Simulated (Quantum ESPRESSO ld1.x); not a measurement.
Question: The mendelevium ion Md94+, 7 electrons, occupied as [He] 2s2 2p3. All-electron calculation, Dirac Kohn-Sham, relativistic LDA (MacDonald-Vosko exchange, VWN5 correlation), spin-unpolarised, spherical densities, point nucleus; open shells fill j = l - 1/2 first. Program: ld1.x of Quantum ESPRESSO 7.5. Some entries of the table are withheld. Estimate them.

| orbital | occ. | eigenvalue (hartree) | <r^2> (bohr^2) |
|---|---|---|---|
| 1s1/2 | 2 | -5782.6976 | (1) |
| 2s1/2 | 2 | (2) | 0.002761 |
| 2p1/2 | 2 | (3) | (4) |
| 2p3/2 | 1 | (5) | (6) |
| 3s1/2 | 0 | -599.8634 | (7) |
| 3p1/2 | 0 | (8) | 0.01343 |
| 3p3/2 | 0 | (9) | 0.01753 |

Answer: 
(1) 1s1/2 <r^2> (bohr^2): 0.0001990
(2) 2s1/2 eigenvalue (hartree): -1442.5721
(3) 2p1/2 eigenvalue (hartree): -1420.3152
(4) 2p1/2 <r^2> (bohr^2): 0.001843
(5) 2p3/2 eigenvalue (hartree): -1183.7944
(6) 2p3/2 <r^2> (bohr^2): 0.002887
(7) 3s1/2 <r^2> (bohr^2): 0.01554
(8) 3p1/2 eigenvalue (hartree): -592.8800
(9) 3p3/2 eigenvalue (hartree): -524.1797

The run behind this needed 0.57 s of wall time on one thread of Intel Xeon at 2.6 GHz. The host was shared, so the time is rough.
